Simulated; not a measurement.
Input (PBE-QIDH/def2-TZVPD):

Input:
```yaml
crystal:
  periodic: [false, false, false]
  atoms:
    - {symbol: F, position_ang: [1.35220294, 0.02690012, -0.15770586]}
    - {symbol: S, position_ang: [-0.03514699, -0.03522348, 0.44455899]}
    - {symbol: F, position_ang: [-0.65725713, 1.17090359, -0.22593232]}
    - {symbol: F, position_ang: [-0.63246229, -1.13518419, -0.40668892]}
basis:
  gaussian:
    orbitals: def2-TZVPD
hamiltonian:
  xc: {name: PBE-QIDH}
total_charge: 1
magnetization: {spin_polarized: false}
correlation: {electrons: outside_noble_gas}
```

End of the output:

```
integrals: 0.21 GiB planned
1066 factors; integrals over basis functions are off by at most 1.2e-3 eV
mean field: 0.69 GiB planned
mean field evaluation 1: about -18948.6921 eV, gradient 6.9e1 eV
mean field evaluation 2: about -18948.8402 eV, gradient 6.9e1 eV
mean field evaluation 4: about -18955.4638 eV, gradient 2.2e0 eV
mean field evaluation 8: about -18955.5113 eV, gradient 2.1e-1 eV
mean field evaluation 16: about -18955.5115 eV, gradient 3.5e-5 eV
mean field -18955.51147180 eV, -696.6021980816 hartree, gradient 7.9e-6 eV, S^2 0.000000; 0 other end points of the search recorded, 0 dependent functions left out
8 core orbitals not correlated
reference -18955.51148291 eV, -696.6021984897 hartree; 13, 13 occupied and 145, 145 virtual orbitals, 1066 factors
second order -28.11727916 eV of doubles, -0.00000000 eV of singles
Total energy: -18964.88390929 eV, -696.9466288066 hartree
```

It need not be the lowest isomer of its formula.
